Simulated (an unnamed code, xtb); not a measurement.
One start, two levels: [W(O)2(OH)2]+ (intended: bonds 2 H–O, 4 O–W), positions of W1 and O2 exchanged.

```xyz
7

W     -1.1337     0.6620    -1.4856
O     -0.0100     0.3586    -0.2532
O      1.0994     1.6344    -0.1312
O      0.9086    -1.2196    -0.6320
H      1.4488    -1.9040    -1.0504
O     -0.8981     0.1612     1.3734
H     -1.4148     0.3074     2.1792
```
Charge +1, spin multiplicity 2.

With GFN2-xTB (xtb 6.7.1) the first stationary point (minimum) lies 296.7 kcal/mol below the start; the intended bonds are there; point group C2v.

Question: What does B3LYP (VWN5)/def2-TZVP with def2 ECPs, unrestricted in the unnamed code give from the same start?

Answer: A different structure: the first stationary point (minimum) lies 348.4 kcal/mol below the start; it rearranges (formed O2–O3); point group C2v.
Distances (Å): W1–O2 1.869, W1–O3 1.869, W1–O4 1.803, W1–O6 1.803, O2–O3 1.466, O4–H5 0.968, O6–H7 0.968; angles (°): O2–W1–O3 46.2, O2–W1–O4 117.3, O2–W1–O6 117.3, O3–W1–O4 117.3, O3–W1–O6 117.3, O4–W1–O6 120.1, W1–O2–O3 66.9, W1–O3–O2 66.9, W1–O4–H5 173.1, W1–O6–H7 173.0. Spin–orbit coupling is left out, which matters for heavy atoms. The multiplicity was held at 2; other spin states were not compared, and one may lie lower.
GFN2-xTB: This xTB method has no spin polarisation; the multiplicity only sets the occupations.
B3LYP (VWN5): Another start of this set ends 47.6 kcal/mol lower at this level (the intended structure, bonds 2 H–O, 4 O–W; Cs).
B3LYP (VWN5): <S²> = 0.75. Bonds are judged by distance (1.2 times the sum of covalent radii, 1.32 for bridging hydrogen, 1.5 where pieces are held stiffly; atoms across a flat four-ring of two O, N, S or halogen bridges, and doubly bridged s-block atoms, are not joined).
